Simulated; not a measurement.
Calculated with an electronic-structure code (gas phase, PBE0-D4/def2-TZVP geometries, no zero-point term in ΔE). CBS: MP2 limit from def2 TZ/QZ plus the TZ coupled-cluster correction, frozen cores. This one scheme is used for every species. Functionals use def2-TZVPP. B3LYP here is the variant with VWN-RPA as its local correlation; programs differ in this. One conformer a species, not always the lowest.

Consider the ligand exchange at the Si–S bond: `C=C(S)S[SiH2]F` + `NBO` → `NBO[SiH2]F` + `C=C(S)S`.

| species | B3LYP energy (Eh) |
| --- | --- |
| `C=C(S)S[SiH2]F` | -1265.16842 |
| `NBO` | -157.40642 |
| `NBO[SiH2]F` | -547.53041 |
| `C=C(S)S` | -875.06691 |

Question: Work out ΔE.

Answer: ΔE = (-547.53041) + (-875.06691) − (-1265.16842) − (-157.40642) = -0.02248 Eh = -0.61 eV. CCSD(T)/CBS gives -0.52 eV.

Largest T1 diagnostic among the species: 0.013.

The D4 term adds +0.09 eV with B3LYP and +0.05 eV with PBE0; it sums over pairs of atoms, weighted by their polarisabilities, and B3LYP, whose exchange is more repulsive, gets the larger term. In def2-TZVPP, CCSD(T) changes the Hartree–Fock value by +0.22 eV (the triples alone add +0.04 eV) and MP2 changes it by +0.26 eV. From PBE to PBE0 (25 % exact exchange), in def2-TZVPP and without D4, ΔE moves by −0.05 eV.

Wall-clock times of runs on species here (7 to 11 atoms): PBE0-D4/def2-TZVPP single point (4 runs), 1.8 to 5.5 s each; CCSD(T)/def2-TZVPP single point (4 runs), 18 s to 6.7 min each. They ran on 2 to 4 threads of Arm Neoverse V1 (where recorded). Some hosts were shared with other jobs. The program was a development build.
